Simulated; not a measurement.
Nudged elastic band run: CH4NOSb

Input:

```yaml
crystal:
  periodic: [false, false, false]
  atoms:
    - { symbol: C, position_ang: [-0.780925, 1.231633, 0.399832] }
    - { symbol: "N", position_ang: [0.463424, 1.141607, 0.42299] }
    - { symbol: Sb, position_ang: [1.482638, -0.611312, 0.148206] }
    - { symbol: O, position_ang: [-0.038562, -1.733106, -0.455109] }
    - { symbol: H, position_ang: [-1.259325, 2.19879, 0.573436] }
    - { symbol: H, position_ang: [-1.456518, 0.393382, 0.206605] }
    - { symbol: H, position_ang: [1.92555, -0.203358, -1.441665] }
    - { symbol: H, position_ang: [-0.244082, -2.474735, 0.090005] }
basis:
  gaussian: { orbitals: def2-SVPD }
hamiltonian:
  xc: hf
neb:
  order_check: false
  images: 7
  f_tol: 0.05
  max_iterations: 60
  initial_path: idpp
  final_atoms:
    - { symbol: C, position_ang: [-0.69043439, 1.43869584, 0.32662253] }
    - { symbol: "N", position_ang: [-0.07905792, 0.53981695, 0.93901022] }
    - { symbol: Sb, position_ang: [1.34855626, -0.64816382, 0.06130674] }
    - { symbol: O, position_ang: [0.15722358, -2.18000355, -0.29217827] }
    - { symbol: H, position_ang: [-1.43322712, 2.05122151, 0.84426419] }
    - { symbol: H, position_ang: [-0.54750415, 1.67730486, -0.73416186] }
    - { symbol: H, position_ang: [1.12730319, -0.04226654, -1.52280615] }
    - { symbol: H, position_ang: [0.20934056, -2.89370425, 0.3222426] }
```

Command:

```bash
$ dft run input.yaml --threads 2 --pin off --max-ram 3072MiB --backend cpu --events-out ev --progress --plain --runs-dir out
```

Output, in part (warnings, iteration lines, the closing report on the highest movable image, with atoms numbered from 0):

```
NEB end point (image 0): max|allowed force component| = 1.310e-2 eV/Å (the criterion of neb.relax_end_points is 1.000e-2)
NEB end point (image 8): max|allowed force component| = 3.889e-3 eV/Å (the criterion of neb.relax_end_points is 1.000e-2)
NEB iter   1: max|band force component| = 1.623e0 eV/Å  barrier→ = 0.2542 eV  barrier← = 0.1564 eV  Δτ_max = 0.1928 Å  (369 SCF iters)
NEB iter   2: max|band force component| = 2.652e0 eV/Å  barrier→ = 0.5537 eV  barrier← = 0.4558 eV  Δτ_max = 0.1023 Å  (276 SCF iters)
NEB iter   3: max|band force component| = 1.532e0 eV/Å  barrier→ = 0.2088 eV  barrier← = 0.1110 eV  Δτ_max = 0.0997 Å  (275 SCF iters)
NEB iter   4: max|band force component| = 9.460e-1 eV/Å  barrier→ = 0.1413 eV  barrier← = 0.0435 eV  Δτ_max = 0.0318 Å  (278 SCF iters)
NEB iter   5: max|band force component| = 2.601e-1 eV/Å  barrier→ = 0.1232 eV  barrier← = 0.0254 eV  CI = image 5  Δτ_max = 0.0121 Å  (276 SCF iters)
NEB iter   6: max|band force component| = 1.548e-1 eV/Å  barrier→ = 0.1212 eV  barrier← = 0.0234 eV  CI = image 5  Δτ_max = 0.0101 Å  (225 SCF iters)
NEB iter   7: max|band force component| = 4.157e-2 eV/Å  barrier→ = 0.1209 eV  barrier← = 0.0231 eV  CI = image 5  Δτ_max = 0.0000 Å  (521 SCF iters)
Total energy: -11118.68671118 eV, -408.6042001195 hartree
Atom 0 at    -0.671455     1.360529     0.043460 Å, force    -0.012156    -0.005693    -0.015383 eV/Å
Atom 1 at     0.344959     1.010226     0.678482 Å, force     0.001288     0.000641     0.003209 eV/Å
Atom 2 at     1.471376    -0.618292     0.105390 Å, force     0.002609    -0.008342     0.002045 eV/Å
Atom 3 at     0.030135    -1.971435     0.193070 Å, force     0.000407     0.003970     0.002827 eV/Å
Atom 4 at    -1.261594     2.216604     0.381341 Å, force    -0.001230     0.004443     0.002799 eV/Å
Atom 5 at    -1.047059     0.864768    -0.859238 Å, force     0.008476     0.005433     0.008911 eV/Å
Atom 6 at     1.219788    -0.418932    -1.571761 Å, force    -0.001584     0.001271    -0.003355 eV/Å
Atom 7 at     0.006051    -2.500566     0.973556 Å, force     0.002190    -0.001724    -0.001054 eV/Å
Dipole moment:     0.084848    -0.004244    -0.065630 e Å
```

The forces met the threshold. A vibrational analysis at the climbing image gives one clearly imaginary mode, 99i cm⁻¹: a first-order saddle point.

Final band (atoms are numbered from 1 in the order of the input):

```tsv
image	path coordinate (Å)	energy (kcal/mol)	dihedral C1–N2–Sb3–H7 (°)
0	0.00	0.0	104
1	0.33	0.3	89
2	0.67	1.1	75
3	1.00	2.0	61
4	1.34	2.6	47
5	1.67	2.8	34
6	2.01	2.6	20
7	2.34	2.4	7
8	2.68	2.3	-6
```

Time of the run: 72 s on 2 threads of AMD EPYC 9R45 96-Core Processor (Zen 5), with other jobs on the host, peak memory 0.33 GiB.
